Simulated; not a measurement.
Species: the radium ion Ra72+. Configuration: [Ne] 3s2 3p4. Calculated with a radial shooting solver on a logarithmic mesh with Libxc functionals: scalar-relativistic Kohn-Sham, PBE, spin-polarised, spherical densities, point nucleus; open shells are filled with parallel spins first (spin-orbit coupling, left out, can overturn this in heavy ions). Some entries of the table are withheld. Estimate them.

orbital,occ.,eigenvalue (eV),<r> (bohr),r(max) (bohr)
1s up,1,-110599.1,0.01454,0.008770
1s down,1,-110589.8,0.01454,0.008769
2s up,1,-25289.34,(1),0.05138
2s down,1,-25282.97,(2),0.05139
2p up,3,-22294.28,0.05572,0.04336
2p down,3,-22285.09,0.05572,0.04338
3s up,1,(3),(4),0.1399
3s down,1,(5),(6),0.1399
3p up,3,-9217.516,0.1481,0.1398
3p down,1,-9191.054,0.1482,0.1398

Answer. 
(1) 2s up <r> (bohr): 0.06061
(2) 2s down <r> (bohr): 0.06060
(3) 3s up eigenvalue (eV): -10083.68
(4) 3s up <r> (bohr): 0.1478
(5) 3s down eigenvalue (eV): -10057.00
(6) 3s down <r> (bohr): 0.1478

The calculation behind this needed 0.16 s of wall time on one thread (processor not recorded).
